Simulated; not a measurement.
[CuCl(CO)]4 cubane (Cu₄C₄Cl₄O₄), relaxed as a singlet with RKS r2SCAN-D4/def2-SVP, starting from the GFN2-xTB geometry. Force threshold 0.03 eV/Å.

Start:

Cartesian coordinates in Å:
```
Cu -1.269 -0.691 1.543
C -2.344 -1.271 2.826
O -3.034 -1.638 3.648
Cl -1.483 -1.074 -0.792
Cu -1.112 1.203 -1.338
C -2.034 2.217 -2.461
O -2.619 2.865 -3.184
Cl -0.763 1.558 0.982
Cu 1.568 1.137 0.833
C 2.885 2.091 1.537
O 3.726 2.702 1.991
Cl 1.042 -1.136 1.262
Cu 0.801 -1.652 -1.043
C 1.494 -3.038 -1.902
O 1.948 -3.924 -2.445
Cl 1.195 0.651 -1.456
```

Question: Estimate the energy that the relaxation releases and the steps that it takes.

Answer: 50.1 kJ/mol, in 6 steps; 23 s on 2 threads of AMD EPYC 7R13 on a shared host and a share (18 GiB) of an NVIDIA H100 80GB HBM3. The force fell under the threshold at step 4, but the optimiser went on. No frequencies were taken in this run, so the end may be a saddle point.

Question: Does the start keep its bonding and symmetry?

Answer: By distances, no bond broke or formed. The bond that changes most is Cu1–C2, from 1.77 to 1.81 Å (atoms count from 1). Point group Td at the start, Td at the end, both within 0.05 Å.

Question: Predict the relaxed structure.

Answer: 
Cartesian coordinates in Å:
```
Cu -1.160 -0.630 1.405
C -2.256 -1.221 2.726
O -2.946 -1.590 3.555
Cl -1.645 -1.194 -0.880
Cu -1.011 1.097 -1.222
C -1.957 2.132 -2.375
O -2.548 2.782 -3.102
Cl -0.847 1.730 1.089
Cu 1.431 1.038 0.763
C 2.777 2.017 1.487
O 3.621 2.633 1.945
Cl 1.157 -1.261 1.402
Cu 0.735 -1.508 -0.950
C 1.436 -2.927 -1.838
O 1.884 -3.819 -2.391
Cl 1.329 0.722 -1.615
```
Bond lengths (bridged metal pairs left out): 12 × Cl–Cu 2.40 Å; 4 × C–Cu 1.81 Å; 4 × C–O 1.14 Å.
